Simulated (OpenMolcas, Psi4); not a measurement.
**How methods differ on CH2NOSn (SMILES O=C=[N][SnH2])**

The species is CH2NOSn (6 atoms), meant as a doublet with charge 0. SMILES: `O=C=[N][SnH2]`. Geometry: relaxed at PBE0-D4/def2-TZVP.

```xyz
6

O     1.5703   -2.1298    1.2274
C     1.0694   -1.2013    0.7247
N     0.6086   -0.2173    0.2157
Sn   -1.0685    0.5264   -0.6496
H    -0.4746    1.2991   -2.0671
H    -1.6631    1.6590    0.5026
```

Each level gives the energy change with the Sn4–H5 bond stretched from 1.720 to 2.236 Å (eV). The values are calculated.

```tsv
level	kind	program	value (eV)	CPU time (all runs)
UHF/def2-SVP (core potential)	Hartree–Fock	OpenMolcas	0.97	-
USVWN5/def2-SVP (core potential)	LDA	Psi4	0.75	19 s
UBLYP/def2-SVP (core potential)	GGA	Psi4	0.63	32 s
UPBE/def2-SVP (core potential)	GGA	OpenMolcas	0.70	-
U-r2SCAN/def2-SVP (core potential)	meta-GGA	Psi4	0.81	73 s
UB3LYP/def2-SVP (core potential)	global hybrid	OpenMolcas	0.76	-
UBHLYP/def2-SVP (core potential)	global hybrid	OpenMolcas	0.90	-
UMP3/def2-SVP (core potential)	perturbation theory	Psi4	1.06	14 s
```

The first shape isn't each level's own minimum. The values span 0.63 to 1.06 eV. Spin contamination of the reference (⟨S²⟩ at least 0.1 too high) touches UHF/def2-SVP, UMP3/def2-SVP. In the correlated wave-function rows the outer d shell of Sn is correlated, in sets not made for it. Times are those of the runs behind each value, whatever else they computed, on shared processors of several kinds: orders of magnitude only.

Hardware for the timed runs behind this: one thread of AMD EPYC 7R43 (Zen 3) or Intel Xeon 6975P-C (Granite Rapids). The hosts were shared with other jobs.
